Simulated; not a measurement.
Gas-phase reaction R1 + R2 → P1 + P2, each structure at its B3LYP-D3(BJ)/def2-SVP stationary point, reached from a drawn start (curvature not checked).
R1: C8H20O4Si (SMILES CCO[Si](OCC)(OCC)OCC), charge 0, multiplicity 1.
R2: O atom, charge 0, multiplicity 3.
P1, C6H16O4Si (SMILES CCO[Si](O)(OCC)OCC) (charge 0, multiplicity 1, Z-matrix in Å and degrees):
```
Si
O 1 1.6455
C 2 1.4204 1 125.66
H 3 1.1044 2 109.87 1 41.41
H 3 1.1062 4 107.24 2 118.88
C 3 1.5167 4 110.62 5 120.31
H 6 1.1012 3 110.53 4 179.85
H 6 1.1012 7 108.09 3 121.02
H 6 1.1017 7 108.51 8 117.48
O 1 1.6472 2 106.28 3 -42.81
C 10 1.4202 1 125.52 2 169.75
H 11 1.1046 10 110.01 1 -35.93
H 11 1.1060 12 107.25 10 -118.82
C 11 1.5168 12 110.47 13 -120.26
H 14 1.1011 11 110.44 12 -60.10
H 14 1.1012 15 108.12 11 121.01
H 14 1.1017 15 108.51 16 117.51
O 1 1.6474 2 106.89 3 -166.10
C 18 1.4215 1 124.64 2 45.90
H 19 1.1045 18 109.77 1 -48.11
H 19 1.1063 20 107.13 18 -118.94
C 19 1.5164 20 110.70 21 -120.32
H 22 1.1011 19 110.55 20 179.81
H 22 1.1012 23 108.09 19 -121.00
H 22 1.1016 23 108.52 24 -117.48
O 1 1.6520 2 115.15 3 75.51
H 26 0.9640 1 115.68 2 86.10
```
P2, C2H4O (SMILES CC=O) (charge 0, multiplicity 1):
```xyz
7

C      0.3689    -0.0718    -0.5296
C     -0.4596     0.1001     0.7159
O     -0.0183     0.3437     1.8096
H      1.4364     0.0559    -0.3033
H      0.0512     0.6611    -1.2912
H      0.1884    -1.0716    -0.9607
H     -1.5670    -0.0176     0.5592
```

P less R. No zero-point or thermal terms; singlets are restricted closed shells; open shells are unrestricted; no spin–orbit coupling. One arrangement of each flexible species, with no search for the lowest.

Correlated levels freeze the cores.

Codes used: unnamed code (Gaussian orbitals). All values are computed, each at the level named.

```tsv
level	reaction energy (eV)
HF/cc-pV(D+d)Z	-1.992
HF/cc-pV(T+d)Z	-2.185
r2SCAN/def2-TZVPP	-4.274
B3LYP/def2-TZVPP	-4.363
PBE0/def2-TZVPP	-4.204
MP2/cc-pV(D+d)Z	-3.956
MP2/cc-pV(T+d)Z	-4.351
CCSD/cc-pV(D+d)Z	-3.565
CCSD(T)/cc-pV(D+d)Z	___
```

What belongs in the gaps?


- CCSD(T)/cc-pV(D+d)Z, reaction energy (eV): -3.663

The program is an electronic-structure code.
